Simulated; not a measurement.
## One elementary step

Start structure (CH$_{7}$NSSi, singlet), relaxed at PBE0-D4/def2-TZVP:

```
11
angstrom
Si -0.2805 0.5138 -0.2645
N 1.2310 1.1208 0.2700
S -0.3616 -0.1637 -2.3092
H 0.4889 -1.1886 -2.1287
H -1.2600 1.6288 -0.2997
C -0.7766 -0.8519 0.8985
H 1.9111 0.4878 0.6601
H 1.6846 1.8642 -0.2369
H -0.8201 -0.4857 1.9271
H -0.0608 -1.6778 0.8588
H -1.7560 -1.2478 0.6246
```

The step: CH₇NSSi ([CH3][SiH]([NH2])[SH]) → CH₄SSi ([CH3][SiH][S]) + NH₃ (still joined by a long Si–N bond); bonds formed: N2–H4; bonds broken: S3–H4; bonds weakened to dative contacts: Si1–N2. Basis: def2-TZVPP and def2-QZVPP; cores frozen in the correlated methods. Extrapolation: Hartree–Fock as exp(−7.88 √X), correlation as X^−2.97. Energies below are by CCSD(T) at an estimated basis limit (MP2 extrapolated from triple and quadruple zeta, plus CCSD(T) − MP2 in triple zeta).

Problem. What are the electronic barrier and the energy of the step, from the start structure to the end structure? (An estimate is asked for; the value comes from the calculation.)

Solution. By the calculation: Barrier 119.0 kJ/mol; step energy 49.0 kJ/mol (uphill); reverse barrier, their difference, 70.0 kJ/mol. Barrier and step energy count from the start structure, the reverse barrier from the end structure.

The saddle point: One imaginary mode of 1348i cm⁻¹.
| pair | start (Å) | saddle (Å) | end (Å) |
| --- | --- | --- | --- |
| N2–H4 | 3.41 | 1.34 | 1.02 |
| Si1–N2 | 1.71 | 1.84 | 1.97 |
| S3–H4 | 1.34 | 1.67 | 3.18 |

Zero-point energy (harmonic, PBE0-D4): ZPE is 213.9 kJ/mol at the start and 210.0 kJ/mol at the saddle, so the barrier goes from 119.0 to 115.1 kJ/mol.

First-order rate constant out of the start structure at 698 K by transition-state theory, with harmonic vibrational free energies alone and no tunnelling: ΔA‡ = 127.3 kJ/mol, so k = (kB T/h) exp(−ΔA‡/kB T) ≈ 10^4 s⁻¹ (an order of magnitude at best: rotation, the number of equivalent paths and anharmonicity are left out).

The T1 diagnostic stays at or below 0.012.

Labels in which every atom is bracketed show which atoms are joined, not bond orders.

For scale, one of the runs: CCSD(T)/def2-TZVPP, 244 basis functions, launched by `dft run in.yaml --threads 4 --pin off --events-out ev --progress --plain --max-ram 9574MiB`. Hardware: 4 CPU threads of an Intel Xeon 6975P-C, shared host. Wall time 24 s; peak host memory 5 GiB.
